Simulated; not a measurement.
Dispersion coefficients C6 (hartree bohr^6) between ground-configuration atoms and ions, from the Casimir-Polder integral (3/pi) of alpha_A(iw) alpha_B(iw). All-electron calculation, scalar-relativistic Kohn-Sham, LDA (Slater exchange, Perdew-Wang correlation), spin-polarised, spherical densities, finite nucleus; open shells are filled with parallel spins first (spin-orbit coupling, left out, can overturn this in heavy ions); Fermi nuclear charge, rms radius of each element as measured or else 0.836 A^(1/3) + 0.57 fm. Program: a radial shooting solver on a logarithmic mesh with Libxc functionals. Response by self-consistent Sternheimer equations with the Hartree and adiabatic LDA kernel, the relativistic mass of each level held fixed and spin-orbit coupling left out. For heavy and open-shell atoms this level of theory can miss by tens of per cent.

C6      Nd+     Nd   Fm3+     Zn
Nd+   771.5
Nd     1537   3125
Fm3+  136.8  236.4  48.50
Zn    434.1  840.8  87.49  257.5

Static polarisabilities (bohr^3): Nd+ ([Xe] 4f4 6s1) 83.98, Nd ([Xe] 4f4 6s2) 188.8, Fm3+ ([Rn] 5f11) 6.892, Zn ([Ar] 3d10 4s2) 36.16. The combination rule 2 Ca Cb / ((alpha_b/alpha_a) Ca + (alpha_a/alpha_b) Cb) gives 210.2 for Nd-Fm3+, against 236.4 from the integral.

Timing: 4 timed runs behind this took 0.82 to 2.2 s of wall time each, on one thread (processor not recorded).
